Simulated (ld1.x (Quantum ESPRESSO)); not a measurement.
## Pseudopotential generation for As: PAW, PBE, scalar-relativistic.

Input for ld1.x (Quantum ESPRESSO) 7.5:

```
&input
   title='As', zed=33., rel=1, dft='PBE', iswitch=3,
   config='[Ar] 3d10 4s2 4p2',
   nld=2, rlderiv=2.05, eminld=-4.0, emaxld=5.0, deld=0.02
 /
 &inputp
   pseudotype=3, lpaw=.true., tm=.true., lloc=-1, rcloc=1.70,
   nlcc=.true., rcore=1.10,
   which_augfun='PSQ', rmatch_augfun_nc=.true.,
   file_pseudopw='As.UPF', file_wfcaegen='ae.wfc', file_wfcncgen='nc.wfc', file_beta='beta', file_chi='chi', file_wfcusgen='us.wfc'
 /
4
4S  1  0   2.00   0.00  1.20  1.30  0.0
4S  1  0   0.00   0.30  1.20  1.30  0.0
4P  2  1   2.00   0.00  1.45  1.90  0.0
4P  2  1   0.00   0.50  1.45  1.90  0.0
 &test
   configts(1)='4s2 4p2'
 /
```

Command:

```bash
ld1.x < As.in > As.out
```

The program printed (shortened: banner, matrices, multipoles, cross overlaps and the repeated all-electron block are left out):

```
[... start of the log left out ...]
     s(3P/3P) =  1.000000  <r> =   0.6171  <r2> =    0.4475  r(max) =   0.5239
     s(3D/3D) =  1.000000  <r> =   0.6773  <r2> =    0.5797  r(max) =   0.4740
     s(4S/4S) =  1.000000  <r> =   1.8749  <r2> =    4.0210  r(max) =   1.5936
     s(4P/4P) =  1.000000  <r> =   2.3132  <r2> =    6.2065  r(max) =   1.8984

     ------------------------ End of All-electron run ------------------------

     --------------------- Generating PAW atomic setup --------------------

      Generating local potential from pseudized AE potential:
      Matching radius rcloc =   1.7000

      Local pseudo, rcloc= 1.696 Estimated cut-off energy=     8.20 Ry

      Computing core charge for nlcc:

       r > 1.11 : true rho core
       r < 1.11 : rho core = a sin(br)/r    a=  10.23  b=   2.40

      Integrated core pseudo-charge :   6.42
      Wfc-us  4S rcutus= 1.289  Estimated cut-off energy=    71.91 Ry
      Wfc-us  4S rcutus= 1.289  Estimated cut-off energy=    26.59 Ry
      Wfc-us  4P rcutus= 1.922  Estimated cut-off energy=    20.29 Ry
      Wfc-us  4P rcutus= 1.922  Estimated cut-off energy=    23.40 Ry

     Required augmentation: PSQ   radius:    1.900000

     Q pseudized with Bessel functions
     Expected ecutrho=     133.3416 due to l1=  0   l2=  1

 %%%%%%%%%%%%%%%%%%%%%%%%%%%%%%%%%%%%%%%%%%%%%%%%%%%%%%%%%%%%%%%%%%%%%%%%%%%%%%
     Error in routine new_paw_hamiltonian (1):
     negative rho
 %%%%%%%%%%%%%%%%%%%%%%%%%%%%%%%%%%%%%%%%%%%%%%%%%%%%%%%%%%%%%%%%%%%%%%%%%%%%%%

     stopping ...
```

The run stopped because the spherical valence density built from the smooth waves and the augmentation charge turned negative at some radius.

The run took about 0.14 s on one core of a shared server CPU.
